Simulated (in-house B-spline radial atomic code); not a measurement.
Ionisation energies along the 64-electron series, configuration [Kr] 4d10 4f14 5s2 5p2, as differences of self-consistent energies. NIST's values go from ground level to ground level; the uncertainty of those that are theory runs from under 0.1 % in few-electron ions to several per cent in heavy many-electron ones. Computed with a B-spline radial code for spherical atoms: non-relativistic Hartree-Fock, average of the configuration, point nuclei.

This level leaves out relativity, spin-orbit splitting included, which matters for heavy ions.

| ion | configuration after | ionisation energy (eV) | IE/(q+1)² (eV) | -ε less Coulomb ΔSCF (eV) | tabulated value (eV) | tabulated kind | computed minus tabulated (eV) |
| --- | --- | --- | --- | --- | --- | --- | --- |
| Pa27+ | [Kr] 4d10 4f14 5s2 5p1 | 790.4 | 1.0081 | 0.36572 | 880 | tabulated theory | -89.6 |
| U28+ | [Kr] 4d10 4f14 5s2 5p1 | 835.8 | 0.99377 | 0.3661 | 930 | tabulated theory | -94.2 |
| Np29+ | [Kr] 4d10 4f14 5s2 5p1 | ? | ? | ? | ? | tabulated theory | ? |
| Pu30+ | [Kr] 4d10 4f14 5s2 5p1 | 929.9 | 0.96764 | 0.3671 | 1030 | tabulated theory | -100.1 |
| Am31+ | [Kr] 4d10 4f14 5s2 5p1 | ? | ? | ? | ? | tabulated theory | ? |
| Cm32+ | [Kr] 4d10 4f14 5s2 5p1 | 1028.5 | 0.94446 | 0.36831 | 1140 | tabulated theory | -111.5 |
| Bk33+ | [Kr] 4d10 4f14 5s2 5p1 | 1079.5 | 0.93382 | 0.36898 | 1200 | tabulated theory | -120.5 |
| Cf34+ | [Kr] 4d10 4f14 5s2 5p1 | 1131.6 | 0.92375 | 0.36967 | 1250 | tabulated theory | -118.4 |
| Es35+ | [Kr] 4d10 4f14 5s2 5p1 | 1184.8 | 0.9142 | 0.3704 | 1310 | tabulated theory | -125.2 |
| Fm36+ | [Kr] 4d10 4f14 5s2 5p1 | ? | ? | ? | ? | tabulated theory | ? |
| Md37+ | [Kr] 4d10 4f14 5s2 5p1 | 1294.6 | 0.89651 | 0.37191 | 1430 | tabulated theory | -135.4 |

Fill in the row of Np29+.

ionisation energy (eV): 882.3; IE/(q+1)² (eV): 0.9803; -ε less Coulomb ΔSCF (eV): 0.36657; tabulated value (eV): 980; computed minus tabulated (eV): -97.7.

Fill in the row of Am31+.

ionisation energy (eV): 978.6; IE/(q+1)² (eV): 0.95571; -ε less Coulomb ΔSCF (eV): 0.36768; tabulated value (eV): 1090; computed minus tabulated (eV): -111.4.

Fill in the row of Fm36+.

ionisation energy (eV): 1239.1; IE/(q+1)² (eV): 0.90513; -ε less Coulomb ΔSCF (eV): 0.37115; tabulated value (eV): 1370; computed minus tabulated (eV): -130.9.

Run times: 22 timed runs behind this needed 0.06 to 0.12 s of wall time each (median 0.11 s), on one thread (processor not recorded).
